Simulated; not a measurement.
Np IV, 90 electrons, occupied as [Rn] 5f4.

Calculated with a radial shooting solver on a logarithmic mesh with Libxc functionals: scalar-relativistic Kohn-Sham, PBE, spin-unpolarised, spherical densities, finite nucleus; Fermi nuclear charge, rms radius 5.7436 fm.

Energy parts (Ry):
part                        energy
total                  -57493.8494
kinetic                 67828.2295
electron-nucleus      -145570.3203
Hartree                 21208.8769
exchange-correlation     -960.6355

Orbitals (lengths in bohr, moments of r in powers of bohr; r(max) is where P^2 peaks; r(90%) holds 90 % of the orbital's charge):
| orbital | occ. | eigenvalue (Ry) | r(max) | r(90%) |
|---|---|---|---|---|
| 1s | 2 | -8749.859 | 0.007973 | 0.0249 |
| 2s | 2 | -1644.455 | 0.04752 | 0.0882 |
| 2p | 6 | -1362.373 | 0.04071 | 0.0862 |
| 3s | 2 | -418.0504 | 0.1346 | 0.214 |
| 3p | 6 | -339.9052 | 0.1375 | 0.224 |
| 3d | 10 | -272.9855 | 0.1125 | 0.211 |
| 4s | 2 | -108.5511 | 0.2994 | 0.450 |
| 4p | 6 | -83.01878 | 0.3205 | 0.490 |
| 4d | 10 | -57.62939 | 0.3234 | 0.520 |
| 4f | 14 | -30.86108 | 0.2804 | 0.537 |
| 5s | 2 | -25.60718 | 0.6207 | 0.921 |
| 5p | 6 | -17.66739 | 0.6900 | 1.05 |
| 5d | 10 | -9.38414 | 0.7786 | 1.25 |
| 6s | 2 | -5.35406 | 1.318 | 2.03 |
| 6p | 6 | -3.42949 | 1.570 | 2.50 |
| 5f | 4 | -1.99025 | 1.016 | 2.15 |

The highest occupied level is 5f at -27.079 eV. The density falls to 0.001 e/bohr^3 at r = 3.56 bohr.

Timing: the calculation behind this needed 0.18 s of wall time on one thread (processor not recorded).
